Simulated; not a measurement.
`[AlH2][SiH2][SiH3]` + `C[SiH](O)P` → `[AlH2][SiH2]P` + `C[SiH](O)[SiH3]`  (redistribution)

Program: an electronic-structure code. Geometries: PBE0-D4/def2-TZVP. ΔE: electronic, gas phase. CCSD(T)/CBS is the MP2 limit (def2-TZVPP, def2-QZVPP) plus CCSD(T) − MP2 in def2-TZVPP, frozen cores. DFT in def2-TZVPP. B3LYP here is the variant with VWN-RPA as its local correlation; programs differ in this. Each species was taken in one conformer, which may not be the lowest.

`[AlH2][SiH2][SiH3]`:

Cartesian coordinates in Å:
```
Al -1.234 -1.645 0.839
Si -0.761 0.302 -0.567
Si 1.448 1.004 -0.222
H -0.932 -3.109 0.305
H -1.786 -1.451 2.315
H -1.653 1.456 -0.250
H -0.911 -0.003 -2.020
H 1.791 2.193 -1.047
H 1.651 1.350 1.212
H 2.388 -0.097 -0.566
```

`C[SiH](O)P`:

Cartesian coordinates in Å:
```
C -0.979 -1.066 0.668
Si -0.364 0.348 -0.381
O -0.299 1.766 0.463
P 1.605 -0.278 -1.293
H -1.105 -1.967 0.062
H -0.281 -1.299 1.476
H -1.944 -0.815 1.115
H -1.307 0.620 -1.495
H 0.405 1.867 1.105
H 1.968 1.043 -1.667
H 2.301 -0.219 -0.053
```

`[AlH2][SiH2]P`:

Z-matrix (Å, degrees):
```
Si
P 1 2.268
Al 1 2.455 2 109.4
H 1 1.494 2 105.2 3 -117.5
H 1 1.491 2 112.2 3 126.6
H 2 1.421 1 95.3 3 -162.8
H 2 1.422 1 94.4 3 -69.1
H 3 1.589 1 121.4 2 128.5
H 3 1.588 1 119.3 2 -51.0
```

`C[SiH](O)[SiH3]`:

Cartesian coordinates in Å:
```
C -0.230 1.481 0.846
Si -0.578 -0.236 0.195
O -0.433 -1.391 1.374
Si 0.940 -0.844 -1.481
H 0.779 1.548 1.259
H -0.940 1.757 1.630
H -0.320 2.217 0.042
H -1.968 -0.244 -0.358
H -1.084 -1.394 2.076
H 2.336 -0.827 -0.964
H 0.852 0.133 -2.603
H 0.646 -2.200 -2.017
```

| level | ΔE (kJ/mol) | difference from CCSD(T)/CBS |
| --- | --- | --- |
| PBE-D4 | 20.8 | 0.9 |
| r2SCAN-D4 | 22.7 | 2.8 |
| B3LYP-D4 | 18.4 | -1.5 |
| PBE | 20.3 | 0.4 |
| B3LYP | 17.7 | -2.2 |
| SCS-MP2/def2-TZVPP | 18.7 | -1.2 |
| CCSD/def2-TZVPP | 18.9 | -1.0 |
| CCSD(T)/def2-TZVPP | 19.9 | 0.0 |
| HF/def2-QZVPP | 14.9 | -5.0 |
| SCS-MP2/def2-QZVPP | 18.7 | -1.2 |
| CCSD(T)/CBS | 19.9 | 0 |

Largest T1 diagnostic among the species: 0.014.

In def2-TZVPP, CCSD(T) changes the Hartree–Fock value by +5.0 kJ/mol (the triples alone add +1.0 kJ/mol) and MP2 changes it by +6.0 kJ/mol.

CCSD(T)/CBS has its own doubt, a few kJ/mol and more with outer-core shells, so smaller differences from it don't rank the levels.

Wall times of runs on species here (9 to 12 atoms): PBE-D4/def2-TZVPP single point (4 runs), 1.6 to 2.7 s each; PBE0-D4/def2-TZVPP single point (4 runs), 1.9 to 3.1 s each; B3LYP-D4/def2-TZVPP single point (4 runs), 3.3 to 5 s each; MP2/def2-QZVPP single point (4 runs), 13 to 40 s each; CCSD(T)/def2-TZVPP single point (4 runs), 30 s to 2.1 min each; PBE0-D4/def2-TZVP vibrational analysis (3 runs), 72 s to 2.4 min each. They ran on 2 to 4 threads of various Arm Neoverse and Intel Xeon processors (where recorded). Some hosts were shared, so the times are rough. The program was a development build.
